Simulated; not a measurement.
Coupled-cluster diagnostics for the cluster Al₂B₃.

Geometry of the doublet (PBE0-D4/def2-SVP):

```xyz
5

B     0.581   -0.704    0.765
B     0.002    0.525   -0.158
B    -0.565   -1.173   -0.181
Al   -1.523    0.084   -1.473
Al    1.504    1.268    1.048
```

Correlated methods freeze 13 core orbitals. The geometry of the doublet was relaxed on an unsound state (⟨S²⟩ 1.40, where a pure state has 0.75). Another isomer (doublet) lies 0.30 eV lower at PBE0-D4/def2-TZVP; other spin states weren't run for this one.

Question: Estimate the CCSD(T) correlation energy, the shares of MP2 and (T), T1 and the reference's ⟨S²⟩ for: charge 0, doublet, own geometry in def2-TZVPP; and the rough time on 4 threads of Arm Neoverse V1 on a shared host.

Answer: 
```
                          state       basis  correlation (eV)  MP2 share (%)  (T) share (%)     T1  ⟨S²⟩ (pure)  wall time                                          remarks
charge 0, doublet, own geometry  def2-TZVPP           -12.142           84.6            8.4  0.063  1.78 (0.75)       46 s  large T1 (0.063), spin-contaminated (⟨S²⟩ 1.78)
```
Customary marks for T1 are 0.02 (closed shells), 0.045 (open shells) and about 0.05 (3d metals). T1 exceeds 0.02 in 1 of 1 rows and 0.045 in 1; the higher it lies, the less the single-reference result can be trusted.
